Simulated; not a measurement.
# Loss of H2: C2H8O2Si → C2H6O2Si + H2

Species: C2H8O2Si `CO[SiH2]OC`, singlet; C2H6O2Si `CO[Si]OC`, singlet; H2 (hydrogen), singlet. 

Shapes, held fixed at every level: PBE0-D4/def2-TZVP. Flexible molecules stand in one conformer, not always the lowest. Programs: an electronic-structure code. The zero-point and thermal change to 298 K, harmonic and unscaled (PBE0-D4/def2-TZVP), is -12.9 kJ/mol.

Q: Estimate ΔH(298 K) of this reaction.

A: The highest level, CCSD(T)/CBS estimate, gives ΔH(298 K) = +149.9 kJ/mol; the levels span +148.3 to +160.6. The column of differences is taken from that level and isn't an error. No measured value is set beside it here. The CBS estimate extrapolates MP2 from def2-TZVPP and def2-QZVPP and adds CCSD(T) − MP2 in the triple-zeta set, cores frozen; for H2 it overshoots the exact energy by about 1 mEh.

```csv
level,kind,ΔH(298 K) (kJ/mol),less CCSD(T)/CBS estimate
SPW92/def2-TZVPP,LDA,+153.5,+3.6
r2SCAN-D4/def2-TZVPP,meta-GGA,+155.4,+5.5
BHLYP-D4/def2-TZVPP,global hybrid,+160.6,+10.7
PBE0-D4/def2-TZVPP,global hybrid,+153.3,+3.4
wB97X-V/def2-TZVPP,range-separated hybrid,+158.4,+8.5
CCSD(T)/def2-TZVPP,coupled cluster or CI,+148.3,-1.6
CCSD(T)/CBS estimate,coupled cluster or CI,+149.9,0.0
```

Cost: 21 of the runs behind this (inputs of 2 to 13 atoms) took 0.05 s to 3.4 min of wall time each (median 3.3 s), on 2 to 4 threads of Intel Xeon Platinum 8259CL (where recorded). Some hosts were shared, and the program was a development build.
